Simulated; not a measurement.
All-electron atom: O3+ in [He] 2s2 2p1 (the NIST ground configuration).

Calculated with a radial shooting solver on a logarithmic mesh with Libxc functionals: Dirac Kohn-Sham, LDA (Slater exchange, Perdew-Zunger correlation), spin-unpolarised, spherical densities, finite nucleus; open shells fill j = l - 1/2 first; Fermi nuclear charge, rms radius 2.6991 fm.

Energy parts (eV):
total: -1923.714
kinetic: 1920.097
electron-nucleus: -4264.795
Hartree: 588.267
exchange-correlation: -167.283

Orbitals (lengths in bohr, moments of r in powers of bohr; r(90%) holds 90 % of the orbital's charge):
| orbital | occ. | eigenvalue (eV) | r(90%) |
|---|---|---|---|
| 1s1/2 | 2 | -582.8467 | 0.358 |
| 2s1/2 | 2 | -79.0939 | 1.52 |
| 2p1/2 | 1 | -65.0708 | 1.51 |
| 2p3/2 | 0 | -65.0077 | 1.51 |
| 3s1/2 | 0 | -24.2027 | 3.90 |
| 3p1/2 | 0 | -20.7433 | 4.13 |
| 3p3/2 | 0 | -20.7310 | 4.14 |
| 3d3/2 | 0 | -17.2312 | 4.08 |
| 3d5/2 | 0 | -17.2297 | 4.08 |

The highest occupied level is 2p1/2 at -65.071 eV. For comparison, the ionisation energy in NIST's Atomic Spectra Database is 77.414 eV (measured). In exact Kohn-Sham theory the highest level is minus the ionisation energy, but local and semilocal functionals leave it too shallow, through self-interaction and a potential that decays too fast; potentials with the right tail come closer. Summed over all electrons, <r^2> = 3.415 bohr^2, which gives a Langevin (diamagnetic) susceptibility term of -2.7 x 10^-6 cm^3/mol. The density falls to 0.001 e/bohr^3 at r = 2.34 bohr.

Beside tabulated values, note that spin-unpolarised runs miss the spin-polarisation part of the exchange energy of open shells.

Time and hardware: the run behind this took 0.06 s (wall time) on one thread of Arm Neoverse N1. The host was shared with other jobs.
